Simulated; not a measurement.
Coulomb parameter of the 5f shell of the einsteinium ion Es2+ in the model configuration [Rn] 5f10 7s1, as a second difference U = [E(n + 0.25) + E(n - 0.25) - 2 E(n)] / (0.25)^2 with all orbitals relaxed. "Bare": the charge of the atom changes with n. "Screened": the 7s shell takes up the change at fixed total charge, which measures U(5f,5f) + U(7s,7s) - 2 U(5f,7s). Calculated with a radial shooting solver on a logarithmic mesh with Libxc functionals: scalar-relativistic Kohn-Sham, LDA (Slater exchange, Perdew-Wang correlation), spin-unpolarised, spherical densities, point nucleus.

| case | configuration | E - E(n) (eV) |
|---|---|---|
| start | [Rn] 5f10 7s1 | 0.000 |
| bare +0.25 | [Rn] 5f10.25 7s1 | -5.879 |
| bare -0.25 | [Rn] 5f9.75 7s1 | 6.800 |
| screened +0.25 | [Rn] 5f10.25 7s0.75 | -1.768 |
| screened -0.25 | [Rn] 5f9.75 7s1.25 | 2.047 |

U(bare) = 14.744 eV, U(screened by 7s) = 4.460 eV, against the Slater integral F0(5f,5f) = 22.608 eV with frozen orbitals.

Cost: 5 timed runs behind this took 0.21 to 0.22 s of wall time each (median 0.21 s), on one thread (processor not recorded).
